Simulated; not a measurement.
Relaxation of C2HCl2In⁺, that is InCl2(CCH) with one electron fewer with UKS r2SCAN-D4/def2-SVP.

```sh
$ dft run in.yaml --threads 4 --pin off --events-out ev --progress --plain --max-ram 3916MiB
```

```yaml
crystal:
  periodic: [false, false, false]
  atoms:
    - {symbol: In, position_ang: [0.600417, 1.038353, -0.008087]}
    - {symbol: Cl, position_ang: [2.929392, 1.140926, 0.013096]}
    - {symbol: Cl, position_ang: [-0.454987, 3.116473, -0.052916]}
    - {symbol: C, position_ang: [-0.440074, -0.748067, 0.009818]}
    - {symbol: C, position_ang: [-1.047770, -1.807741, 0.015392]}
    - {symbol: H, position_ang: [-1.586978, -2.739943, 0.022697]}
basis:
  gaussian: {orbitals: def2-SVP}
total_charge: 1
magnetization: {spin_polarized: true, initial_magnetization: 1}
hamiltonian: {xc: r2scan, dispersion: d4}
scf: {omitted_lower_state_checks: [starts]}
output: {orbitals: {seedname: orbitals}}
relax: {f_tol: 0.02, max_steps: 100}
```

Hardware: 4 threads of Arm Neoverse V2 on a shared host. Wall time 78 s.

Positions (Å) and forces (eV/Å) at steps 1, 2, 3, 4, 6 of 6:

```xyz
6
step=1 energy=-32289.2978 eV
In    0.600    1.038   -0.008    0.073    0.135    0.000
Cl    2.929    1.141    0.013    0.225    0.030    0.002
Cl   -0.455    3.116   -0.053   -0.084    0.210   -0.004
C    -0.440   -0.748    0.010    0.747    1.280   -0.012
C    -1.048   -1.808    0.015   -0.828   -1.415    0.015
H    -1.587   -2.740    0.023   -0.133   -0.240   -0.001
6
step=2 energy=-32289.3270 eV
In    0.607    1.050   -0.008    0.065    0.120   -0.001
Cl    2.954    1.169    0.013   -0.081   -0.009    0.000
Cl   -0.443    3.152   -0.053    0.032   -0.077    0.002
C    -0.446   -0.761    0.009    0.034    0.041   -0.005
C    -1.065   -1.837    0.016   -0.012    0.001    0.006
H    -1.607   -2.773    0.023   -0.039   -0.076   -0.002
6
step=3 energy=-32289.3278 eV
In    0.609    1.054   -0.008    0.026    0.051    0.000
Cl    2.951    1.168    0.013   -0.018   -0.010    0.000
Cl   -0.442    3.149   -0.053    0.001   -0.023    0.001
C    -0.445   -0.760    0.009    0.010    0.004   -0.004
C    -1.065   -1.836    0.016   -0.016   -0.009    0.005
H    -1.608   -2.775    0.024   -0.003   -0.012   -0.002
6
step=4 energy=-32289.3279 eV
In    0.609    1.054   -0.009    0.023    0.045    0.000
Cl    2.951    1.168    0.013   -0.018   -0.011    0.000
Cl   -0.442    3.149   -0.053    0.001   -0.024    0.001
C    -0.445   -0.760    0.009    0.017    0.018   -0.004
C    -1.065   -1.836    0.016   -0.017   -0.013    0.005
H    -1.608   -2.775    0.024   -0.005   -0.015   -0.002
6
step=6 energy=-32289.3288 eV
In    0.625    1.079   -0.009    0.004   -0.001   -0.001
Cl    2.964    1.116    0.015   -0.007    0.001    0.000
Cl   -0.496    3.131   -0.053    0.002   -0.003    0.000
C    -0.432   -0.745    0.006   -0.004   -0.002    0.001
C    -1.057   -1.821    0.016    0.000   -0.004    0.000
H    -1.602   -2.760    0.025    0.005    0.009    0.000
```

In the def2 sets In takes a core potential; there is no spin–orbit coupling.
